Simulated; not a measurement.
The numbers below are computed, except where a source is named.
Species: Hf IV. Configuration: [Xe] 4f14 5d1. Code: a radial shooting solver on a logarithmic mesh with Libxc functionals. Model: Dirac Kohn-Sham, BLYP, spin-unpolarised, spherical densities, finite nucleus; open shells are shared between the two j in proportion to 2j + 1; Fermi nuclear charge, rms radius 5.347 fm.

Unscreened Slater integrals over Kohn-Sham orbitals (hartree). Large and small components are both included.

| integral | value |
|---|---|
| F0(5d5/2,5d5/2) | 0.45785 |
| F2(5d5/2,5d5/2) | 0.23841 |
| F4(5d5/2,5d5/2) | 0.15693 |
| F0(5d5/2,5d3/2) | 0.46341 |
| F2(5d5/2,5d3/2) | 0.24105 |
| G2(5d5/2,5d3/2) | 0.24088 |
| G4(5d5/2,5d3/2) | 0.15855 |
| F0(5d5/2,4f7/2) | 0.58920 |
| F2(5d5/2,4f7/2) | 0.13619 |
| F4(5d5/2,4f7/2) | 0.064623 |
| G1(5d5/2,4f7/2) | 0.059860 |
| G3(5d5/2,4f7/2) | 0.049017 |
| G5(5d5/2,4f7/2) | 0.037412 |
| F0(5d5/2,4f5/2) | 0.59020 |
| F2(5d5/2,4f5/2) | 0.13390 |
| F4(5d5/2,4f5/2) | 0.063022 |
| G1(5d5/2,4f5/2) | 0.056948 |
| G3(5d5/2,4f5/2) | 0.047144 |
| G5(5d5/2,4f5/2) | 0.036096 |
| F0(5d3/2,5d3/2) | 0.46921 |
| F2(5d3/2,5d3/2) | 0.24406 |
| F0(5d3/2,4f7/2) | 0.60278 |
| F2(5d3/2,4f7/2) | 0.14316 |
| G3(5d3/2,4f7/2) | 0.052637 |
| G5(5d3/2,4f7/2) | 0.040060 |
| F0(5d3/2,4f5/2) | 0.60385 |
| F2(5d3/2,4f5/2) | 0.14080 |
| G1(5d3/2,4f5/2) | 0.061952 |
| G3(5d3/2,4f5/2) | 0.050743 |
| F0(4f7/2,4f7/2) | 1.3700 |
| F2(4f7/2,4f7/2) | 0.64869 |
| F4(4f7/2,4f7/2) | 0.40651 |
| F6(4f7/2,4f7/2) | 0.29232 |
| F0(4f7/2,4f5/2) | 1.3816 |
| F2(4f7/2,4f5/2) | 0.65466 |
| F4(4f7/2,4f5/2) | 0.41035 |
| G2(4f7/2,4f5/2) | 0.65244 |
| G4(4f7/2,4f5/2) | 0.40903 |
| G6(4f7/2,4f5/2) | 0.29418 |
| F0(4f5/2,4f5/2) | 1.3935 |
| F2(4f5/2,4f5/2) | 0.66088 |
| F4(4f5/2,4f5/2) | 0.41438 |

The run behind this took 0.29 s of wall time on one thread (processor not recorded).
